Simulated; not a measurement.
Species: Ac79+. Configuration: [Ne].

Method: Dirac Kohn-Sham, exchange-only PBE, spin-unpolarised, spherical densities, finite nucleus; Fermi nuclear charge, rms radius 5.6697 fm; computed with a radial shooting solver on a logarithmic mesh with Libxc functionals.

Energy parts (eV):
part                   energy
total              -457699.47
kinetic             580224.80
electron-nucleus  -1061303.38
Hartree              28196.90
exchange             -4817.79

Orbitals (lengths in bohr, moments of r in powers of bohr; r(max) is where P^2 peaks):
orbital  occ.  eigenvalue (eV)      <r^2>    r(max)  small-component weight
1s1/2       2        -114838.8  0.0002868  0.008612                1.18e-01
2s1/2       2        -27269.46   0.004127   0.05065                2.83e-02
2p1/2       2        -26688.72   0.002848   0.03636                2.83e-02
2p3/2       4        -23326.41   0.003939   0.04473                2.45e-02
3s1/2       0        -11302.68    0.02310    0.1360                1.15e-02
3p1/2       0        -11105.60    0.02032    0.1251                1.14e-02
3p3/2       0        -10163.18    0.02458    0.1394                1.04e-02

The highest occupied level is 2p3/2 at -23326 eV. For comparison, the ionisation energy in NIST's Atomic Spectra Database is 23480 eV (theoretical). In exact Kohn-Sham theory the highest level is minus the ionisation energy, but local and semilocal functionals leave it too shallow, through self-interaction and a potential that decays too fast; potentials with the right tail come closer. The density falls to 0.001 e/bohr^3 at r = 0.26 bohr. Summed over all electrons, <r^2> = 0.03028 bohr^2, which gives a Langevin (diamagnetic) susceptibility term of -0.024 x 10^-6 cm^3/mol. The electron density at the nucleus is 4.644e+06 e/bohr^3.

Cost: the run behind this took 0.03 s of wall time on one thread (processor not recorded).
